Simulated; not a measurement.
Li, configuration [He] 2s1.

Calculated with a radial shooting solver on a logarithmic mesh with Libxc functionals: scalar-relativistic Kohn-Sham, PBE, spin-polarised, spherical densities, point nucleus; open shells are filled with parallel spins first.

Energy parts (eV):
total: -203.079
kinetic: 201.859
electron-nucleus: -466.143
Hartree: 110.256
exchange-correlation: -49.051

Orbitals (lengths in bohr, moments of r in powers of bohr):
| orbital | occ. | eigenvalue (eV) | <r^4> | <r^2> |
|---|---|---|---|---|
| 1s up | 1 | -51.7414 | 0.6039 | 0.4657 |
| 1s down | 1 | -51.5152 | 0.5986 | 0.4648 |
| 2s up | 1 | -3.2280 | 531.3 | 17.03 |
| 2p up | 0 | -1.3475 | 1594 | 27.85 |

The highest occupied level is 2s up at -3.228 eV. For comparison, the ionisation energy in NIST's Atomic Spectra Database is 5.392 eV (measured). In exact Kohn-Sham theory the highest level is minus the ionisation energy, but local and semilocal functionals leave it too shallow, through self-interaction and a potential that decays too fast; potentials with the right tail come closer. Summed over all electrons, <r^2> = 17.96 bohr^2, which gives a Langevin (diamagnetic) susceptibility term of -14.2 x 10^-6 cm^3/mol. Spin moment in Bohr magnetons: 1. The density falls to 0.001 e/bohr^3 at r = 4.16 bohr.

Timing: the calculation behind this took 0.07 s of wall time on one thread (processor not recorded).
